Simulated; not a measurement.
Consider the substitution at a C–O bond: `CC(C)(C)O[Si]OC(C)(C)C` + `C=CN[SiH3]` → `C=CN([SiH3])C(C)(C)C` + `CC(C)(C)O[Si]O`.

Calculated with an electronic-structure code (gas phase, PBE0-D4/def2-TZVP geometries, no zero-point term in ΔE). CCSD(T)/CBS is the MP2 limit (def2-TZVPP, def2-QZVPP) plus CCSD(T) − MP2 in def2-TZVPP, frozen cores. This one scheme is used for every species. DFT in def2-TZVPP. B3LYP here is the variant with VWN-RPA as its local correlation; programs differ in this. Each species was taken in one conformer, which may not be the lowest.

`CC(C)(C)O[Si]OC(C)(C)C`:

Z-matrix (Å, degrees):
```
C
C 1 1.521
H 1 1.092 2 110.2
H 1 1.093 2 110.3 3 119.4
H 1 1.090 2 110.6 3 -120.3
C 2 1.521 1 111.1 3 177.6
C 2 1.519 1 110.5 3 -59.3
O 2 1.433 1 109.3 3 56.9
H 6 1.093 2 110.3 1 62.8
H 6 1.090 2 110.6 1 -57.4
H 6 1.092 2 110.2 1 -177.7
H 7 1.092 2 110.3 1 178.1
H 7 1.093 2 110.7 1 -61.7
H 7 1.092 2 110.3 1 58.5
Si 8 1.632 2 139.5 1 61.2
O 15 1.657 8 102.3 2 -0.7
C 16 1.427 15 131.4 8 -179.3
C 17 1.521 16 107.2 15 109.8
C 17 1.521 16 106.5 15 -131.9
C 17 1.522 16 111.7 15 -11.3
H 18 1.092 17 110.4 16 -63.1
H 18 1.092 17 110.8 16 176.8
H 18 1.092 17 110.3 16 56.6
H 19 1.092 17 110.2 16 -57.4
H 19 1.092 17 110.8 16 -177.6
H 19 1.092 17 110.3 16 62.3
H 20 1.093 17 111.0 16 -58.8
H 20 1.092 17 111.4 16 61.7
H 20 1.092 17 109.9 16 -178.5
```

`C=CN[SiH3]`:

Z-matrix (Å, degrees):
```
Si
N 1 1.728
H 1 1.490 2 113.8
H 1 1.484 2 106.8 3 -119.9
H 1 1.485 2 108.6 3 120.0
C 2 1.382 1 125.6 3 -76.4
H 2 1.009 1 119.2 3 93.7
C 6 1.332 2 126.7 1 170.7
H 6 1.088 2 113.8 1 -10.2
H 8 1.085 6 122.0 2 -1.1
H 8 1.080 6 120.2 2 178.5
```

`C=CN([SiH3])C(C)(C)C`:

Z-matrix (Å, degrees):
```
Si
N 1 1.740
H 1 1.489 2 113.4
H 1 1.480 2 107.5 3 -120.5
H 1 1.488 2 110.9 3 120.6
C 2 1.483 1 122.9 3 -79.5
C 2 1.390 1 120.2 3 108.6
C 6 1.527 2 110.1 1 -97.8
C 6 1.525 2 109.4 1 22.4
C 6 1.528 2 109.8 1 140.3
C 7 1.333 2 127.4 1 -32.4
H 7 1.088 2 114.5 1 146.5
H 8 1.093 6 110.7 2 -179.3
H 8 1.092 6 110.4 2 60.7
H 8 1.092 6 111.4 2 -59.5
H 9 1.092 6 109.5 2 177.3
H 9 1.092 6 112.2 2 -63.7
H 9 1.093 6 111.0 2 58.3
H 10 1.091 6 112.3 2 64.3
H 10 1.092 6 110.4 2 -56.2
H 10 1.092 6 109.8 2 -175.8
H 11 1.081 7 119.6 2 176.0
H 11 1.083 7 122.9 2 -3.1
```

`CC(C)(C)O[Si]O`:

Cartesian coordinates in Å:
```
C -1.381 -0.458 -0.709
C -0.069 0.149 -0.235
C 1.008 -0.019 -1.296
C -0.257 1.618 0.111
O 0.412 -0.495 0.947
Si -0.192 -1.740 1.851
O 0.987 -1.816 3.000
H -1.723 0.054 -1.612
H -1.264 -1.519 -0.943
H -2.159 -0.361 0.052
H 1.955 0.390 -0.939
H 0.729 0.501 -2.215
H 1.153 -1.076 -1.527
H 0.679 2.041 0.480
H -0.573 2.184 -0.768
H -1.016 1.732 0.887
H 1.709 -1.184 2.916
```

(1) Is it downhill or uphill in electronic energy at CCSD(T)/CBS, and by how much? (Estimate.)

(2) What do these levels give: revPBE-D4, BLYP-D4, PBE0, B3LYP, BHLYP, HF/def2-SVP? (Best estimate.)

Largest T1 diagnostic among the species: 0.013.

Answers

(1) The calculation gave: Uphill: ΔE = +5.2 kJ/mol.

(2) Computed: revPBE-D4 6.3, BLYP-D4 17.9, PBE0 13.9, B3LYP 26.0, BHLYP 25.3, HF/def2-SVP 39.5 kJ/mol.

Leaving LDA and LC-ωPBE aside and taking each functional with its dispersion term where it has one, the values, not all of them listed here, spread over 13.7 kJ/mol, from PBE-QIDH to BHLYP-D4. LDA lies −13.9 kJ/mol from PBE without D4. In def2-TZVPP, CCSD(T) changes the Hartree–Fock value by −30.2 kJ/mol (the triples alone add −3.5 kJ/mol) and MP2 changes it by −37.1 kJ/mol. The D4 term adds −7.7 kJ/mol with B3LYP and −3.7 kJ/mol with PBE0; it sums over pairs of atoms, weighted by their polarisabilities, and B3LYP, whose exchange is more repulsive, gets the larger term.

Wall-clock times of runs on species here (11 to 29 atoms): CCSD(T)/def2-SVP single point (4 runs), 3.9 to 16 s each on 2 to 4 threads, plus one NVIDIA H100 GPU for 3 of the runs; PBE-D4/def2-TZVPP single point (4 runs), 2.7 to 15 s each on 2 to 4 threads, plus one NVIDIA H100 GPU for 3 of the runs; BHLYP-D4/def2-TZVPP single point (4 runs), 3.4 to 13 s each on 2 to 4 threads, plus one NVIDIA H100 GPU for 3 of the runs; MP2/def2-QZVPP single point (3 runs), 8.5 to 23 s each on one NVIDIA H100 GPU, with 2 to 4 threads; CCSD(T)/def2-TZVPP single point (4 runs), 3.6 s to 7.5 min each on one NVIDIA H100 GPU, with 2 to 4 threads; PBE0-D4/def2-TZVP vibrational analysis, 86 s on one NVIDIA H100 GPU, with 2 threads. The processor was AMD EPYC 7R13. The hosts and some GPUs were shared with other jobs. The program was a development build.
